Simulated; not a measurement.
Kinetic energies: the exact non-interacting value of the Kohn-Sham orbitals and orbital-free approximations, in hartree. Species: Re [Xe] 4f14 5d5 6s2; Ne [Ne]; Am+ [Rn] 5f7 7s1; P12+ [He] 2s1. Calculated with a radial shooting solver on a logarithmic mesh with Libxc functionals: non-relativistic Kohn-Sham, r2SCAN, spin-polarised, spherical densities, point nucleus; meta-GGA in the generalised Kohn-Sham scheme. Every spin shell is full or empty, so the densities are truly spherical. Functionals are evaluated on that one density, not self-consistently.

functional	Re	Ne	Am+	P12+
exact	15784.7	128.640	27695.4	238.114
Thomas-Fermi	15036	117.73	26491	214.55
von Weizsacker	5717.5	90.439	9256.2	221.57
TF + vW	20754	208.16	35748	436.12
TF + vW/9	15672	127.78	27520	239.17
APBEK	15788	128.69	27714	238.58
Thakkar	15661	128.46	27473	239.14
Pearson	15646	125.45	27483	228.57
PG1	17791	167.45	30917	351.71

Cost: 4 timed runs behind this took 0.12 to 0.48 s of wall time each, on one thread (processor not recorded).
